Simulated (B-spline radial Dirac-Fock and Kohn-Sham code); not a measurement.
Z = 86 (radon), transition energy 100 keV. Level of theory: a Dirac-Hartree-Slater potential of the neutral atom with a Latter tail (no hole, which puts coefficients of high multipoles low close above an edge), finite nucleus with surface currents; a radial B-spline solver. Subshells that would emit electrons below 1 keV are left out.

Task: A pure transition shows α(K) = 0.00531, L1/L2 = 0.0390 and L1/L3 = 0.0643. What is its multipolarity?
A. E1
B. M2
C. E2
D. E4
E. M4
F. E3
G. M1
H. M3

Result: D. For comparison, α(K), L1/L2, L1/L3 are E1 0.362, 2.09, 2.20; E2 0.304, 0.0450, 0.0603; E3 0.0691, 0.0386, 0.0600; M1 10.8, 8.85, 133; M2 62.9, 8.62, 3.93; M3 72.8, 6.69, 0.629; M4 21.2, 5.35, 0.249.

Values without a named source are computed, but for edge energies of neutral atoms, which are taken from tables.
